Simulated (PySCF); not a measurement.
Several orderings of computed values.

Species are written as SMILES; each is one conformer at its optimised geometry, gas phase, non-relativistic unless stated; the electronic structure was computed with PySCF and density fitting.

The conformers computed, where there is a choice (atom-mapped SMILES and torsion angles):
- `[CH2:1]=[C:2]([CH3:3])[C:4](=[CH2:5])[CH2:6][OH:7]`: C1–C2–C4–C5 177°, C2–C4–C6–O7 63°, H–O7–C6–C4 54°
- `[CH2:1]=[CH:2][C@@H:3]([CH3:4])[C:5]([CH3:6])=[O:7]`: C1–C2–C3–C4 130°, C2–C3–C5–C6 85°
- `[CH3:1][O:2][CH2:3][C@@H:4]1[CH:5]=[CH:6][CH2:7]1`: C1–O2–C3–C4 72°, O2–C3–C4–C5 162°
- `[CH2:1]=[C:2]1[CH2:3][C@@H:4]([NH:5][CH:6]=[O:7])[C:8]1=[CH2:9]`: C3–C4–N5–C6 -125°, C4–N5–C6–O7 1°
- `[CH3:1][CH2:2][C:3]1=[CH:4][CH2:5][CH2:6][O:7]1`: C1–C2–C3–C4 98°
- `[O:1]=[C:2]([OH:3])[c:4]1[cH:5][cH:6][cH:7][s+:8][cH:9]1`: O1–C2–C4–C5 180°, H–O3–C2–O1 0°
- `[CH3:1][O:2][CH2:3][CH2:4][c:5]1[n:6][cH:7][n:8][s:9]1`: C1–O2–C3–C4 171°, O2–C3–C4–C5 -60°, C3–C4–C5–N6 -145°
- `[CH3:1][NH:2][c:3]1[cH:4][cH:5][cH:6][c:7]([OH:8])[cH:9]1`: C1–N2–C3–C4 166°, H–O8–C7–C6 179°
- `[CH2:1]=[CH:2][C:3](=[CH2:4])[C:5](=[CH2:6])[C:7]([NH2:8])=[O:9]`: C1–C2–C3–C4 -163°, C2–C3–C5–C6 45°, C3–C5–C7–N8 -137°, H–N8–C7–C5 3°, H–N8–C7–C5 -179°

Question: Rank by HOMO–LUMO gap, lowest first (PBE0/def2-SVPD at GFN2-xTB geometries).
A. `O=C(O)c1ccc[s+]c1`
B. `C=C(C)C(=C)CO`
C. `C=C1C[C@@H](NC=O)C1=C`
D. `C([C@@H]1C=CC1)OC`
E. `C=C[C@@H](C)C(C)=O`
F. `N#C[C@@H]1OC[C@@]12CO[C@H]2F`
G. `CCC1=CCCO1`

Answer: A (4.66 eV), C (5.48 eV), B (5.93 eV), E (6.24 eV), G (6.63 eV), D (7.32 eV), F (8.06 eV).

Question: Rank by HOMO energy, highest first (PBE0/def2-SVPD at GFN2-xTB geometries).
A. `CCC1=CCCO1`
B. `C=C(C)C(=C)CO`
C. `[C@@H]1(F)OC[C@]21CO[C@H]2C#N`
D. `C=C[C@@H](C)C(C)=O`
E. `C=C1C[C@@H](NC=O)C1=C`

Answer: A (-5.93 eV), B (-6.85 eV), E (-6.95 eV), D (-7.10 eV), C (-8.63 eV).

Question: By how much do the two ends of that ranking differ?

Answer: By 2.70 eV, between `CCC1=CCCO1` and `N#C[C@@H]1OC[C@@]12CO[C@H]2F`.

Question: Rank by electronic spatial extent ⟨r²⟩ about the centre of nuclear charge, highest first (PBE0/def2-SVPD at GFN2-xTB geometries).
A. `C=C(C(C(=O)N)=C)C=C`
B. `N(C=O)[C@H]1C(C(C1)=C)=C`
C. `CCC1=CCCO1`
D. `COC[C@@H]1C=CC1`
E. `CNC1=CC=CC(O)=C1`
F. `n1c(CCOC)snc1`

Answer: F (1423 bohr²), B (1379 bohr²), E (1285 bohr²), A (1233 bohr²), D (888 bohr²), C (834 bohr²).

Question: By how much do the two ends of that ranking differ?

Answer: By 589 bohr², between `COCCc1ncns1` and `CCC1=CCCO1`.

Question: Rank by lowest triplet excitation (Tamm–Dancoff), lowest first (TDA PBE0/def2-SVPD at GFN2-xTB geometries).
A. `O=C(O)c1ccc[s+]c1`
B. `C=CC(=C)C(=C)C(N)=O`
C. `COC[C@@H]1C=CC1`
D. `[C@@H]1([C@]2(CO1)[C@H](F)OC2)C#N`
E. `C=C(C)C(=C)CO`
F. `C=C[C@@H](C)C(C)=O`

Answer: B (3.00 eV), E (3.25 eV), A (3.50 eV), F (3.68 eV), C (4.29 eV), D (5.93 eV).

Question: Give the two extremes of that set in kJ/mol.

Answer: `C=CC(=C)C(=C)C(N)=O`: 289 kJ/mol; `N#C[C@@H]1OC[C@@]12CO[C@H]2F`: 572 kJ/mol.

Question: Rank by lowest singlet excitation, lowest first (TDDFT PBE0/def2-SVPD at GFN2-xTB geometries).
A. `C1(C(C[C@H]1NC=O)=C)=C`
B. `O=C(O)c1ccc[s+]c1`
C. `C=CC(=C)C(=C)C(N)=O`
D. `C=C[C@@H](C)C(C)=O`
E. `COCCC1=NC=NS1`
F. `CNc1cccc(O)c1`
G. `C1C[C@H](COC)C=1`

Answer: B (3.61 eV), D (4.30 eV), C (4.59 eV), F (4.80 eV), A (4.97 eV), E (5.23 eV), G (6.50 eV).

Question: By how much do the two ends of that ranking differ?

Answer: By 2.89 eV, between `COC[C@@H]1C=CC1` and `O=C(O)c1ccc[s+]c1`.

Question: Rank by static isotropic polarisability, highest first (PBE0/def2-SVPD at GFN2-xTB geometries).
A. `C=C1C[C@@H](NC=O)C1=C`
B. `C=C(C)C(=C)CO`
C. `C=C[C@@H](C)C(C)=O`
D. `O=C(O)c1ccc[s+]c1`
E. `COCCc1ncns1`
F. `CCC1=CCCO1`

Answer: A (96.6 au), E (93.2 au), D (85.7 au), B (80.0 au), C (75.5 au), F (73.5 au).

Time and hardware: 10 timed runs behind this (TDDFT PBE0/def2-SVPD; inputs of 14 to 18 atoms) took 16 to 56 s of wall time each (median 37 s), on one thread of various AMD EPYC, Arm Neoverse and Intel Xeon processors. The hosts were shared with other jobs, which can slow a run.
